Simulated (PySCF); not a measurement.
Here is a job for PySCF.
```python
from pyscf import gto, scf, dft

mol = gto.Mole()
mol.atom = '''
    C     1.86824948   -0.30632039    1.03561781
    O     0.51275757   -0.29935670    0.76905675
    B     0.12130218    0.25816684   -0.55894302
    O     0.91840150    0.70843507   -1.42542139
    O    -1.32698578    0.19609914   -0.68721976
    C    -2.07951530   -0.32537338    0.34786042
    H     2.08911709    0.29078352    1.93715027
    H     2.42340251    0.11585127    0.18763297
    H     2.22281646   -1.33601015    1.21477582
    H    -3.14001932   -0.28270707    0.05549404
    H    -1.81752326   -1.37154560    0.56559103
    H    -1.95009571    0.24153639    1.28187683
'''
mol.basis = '6-311g**'
mol.charge = -1
mol.verbose = 4
mol.build()

mf = dft.RKS(mol)
mf.xc = 'pbe0'
mf = mf.density_fit(auxbasis='def2-universal-jkfit')
mf.kernel()
```

### Question
Give the number of basis functions at the level DF-PBE0/6-311G** (PySCF).

### Answer
144

### Question
What total energy does DF-PBE0/6-311G** give?

### Answer
-330.1997 Eh

### Question
What HOMO-LUMO gap does DF-PBE0/6-311G** give?

### Answer
6.74 eV

### Question
Give the Mulliken (on the basis functions themselves) charges in atom order at the level DF-PBE0/6-311G**.

### Answer
C1 -0.10, O2 -0.45, B3 0.26, O4 -0.55, O5 -0.40, C6 -0.09, H7 0.04, H8 0.09, H9 0.04, H10 0.05, H11 0.06, H12 0.06
